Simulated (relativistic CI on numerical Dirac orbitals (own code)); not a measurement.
Method of calculation: Dirac-Coulomb-Breit CI, separate exchange-only KLI orbitals for each configuration, model QED (radiative potential, 1s self-energy scaled to tabulated hydrogen-like ionisation energies), unscaled Slater integrals (own radial code, finite nucleus).

The strongest absorption lines from the ground level of an ion, among the configurations computed and to levels below about 5590 eV (vacuum wavelength in nm, gf): 0.27255 (0.26), 0.27286 (0.14), 0.32457 (1.3), 0.34860 (5.3), 0.36354 (3.2), 0.39265 (0.4), 0.42657 (0.27), 0.44361 (0.19).

(1) Which ion is it?
A. Ac61+
B. Ac59+
C. Ac63+
D. Au51+

Results:

(1) A. Ac61+ has 28 electrons and the ground level 3s²3p⁶3d¹⁰ ¹S0; the strongest line goes to 3s²3p⁶3d⁹4f ¹P°1. The pattern of lines fixes the number of electrons, and along that sequence the line energies rise steadily with the charge (about as its square where n changes within one kind of shell, about linearly where n is kept but much faster in heavy ions where fine structure, which grows about as Z⁴, sets the gap, and irregularly where shells cross), which fixes Z. Configurations outside the model, such as inner-shell arrays, can give stronger lines. At this charge energies of transitions that change n are usually good to better than 1 %, and those within a shell (Δn = 0) to a few per cent.

LS names give the leading component of a level, which can be under half, so a name can repeat, a term be missing and a line seem to break the LS rules.

Cost: the calculation behind this took 1.5 s of wall time on one thread (processor not recorded).
